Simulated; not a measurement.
Isolated molecules relaxed with PBE0-D4/def2-TZVP; ΔE leaves out vibrations. CCSD(T)/CBS is the MP2 limit (def2-TZVPP, def2-QZVPP) plus CCSD(T) − MP2 in def2-TZVPP, frozen cores. This one scheme is used for every species. One conformer a species, not always the lowest.

`OC[SiH](O)S` + `NBO` → `OBNCO` + `O[SiH2]S`  (substitution at a C–Si bond)

```csv
level,ΔE (kJ/mol)
CCSD(T)/def2-TZVPP,31.6
MP2/CBS(def2),38.6
```

Q: What does CCSD(T)/CBS give? (Estimate.)

A: the program gave: +35.6 kJ/mol. The listed levels differ from it by -4.0, 3.0 kJ/mol.

Largest T1 diagnostic among the species: 0.012.

The D4 term adds +5.8 kJ/mol with B3LYP and +3.1 kJ/mol with PBE0; it sums over pairs of atoms, weighted by their polarisabilities, and B3LYP, whose exchange is more repulsive, gets the larger term. In def2-TZVPP, CCSD(T) changes the Hartree–Fock value by +11.8 kJ/mol (the triples alone add +1.2 kJ/mol) and MP2 changes it by +14.8 kJ/mol.

B3LYP here is the variant with VWN-RPA as its local correlation; programs differ in this.

CCSD(T)/CBS has its own doubt, a few kJ/mol and more with outer-core shells, so smaller differences from it don't rank the levels.

Wall times of runs on species here (7 to 11 atoms): PBE0-D4/def2-TZVPP single point (4 runs), 1.8 to 4.7 s each on 2 to 4 threads; PBE0-D4/def2-TZVP vibrational analysis (2 runs), 62 s to 1.9 min each on 2 threads. They ran on various AMD EPYC and Arm Neoverse processors (where recorded). Some hosts were shared, and the program was a development build.
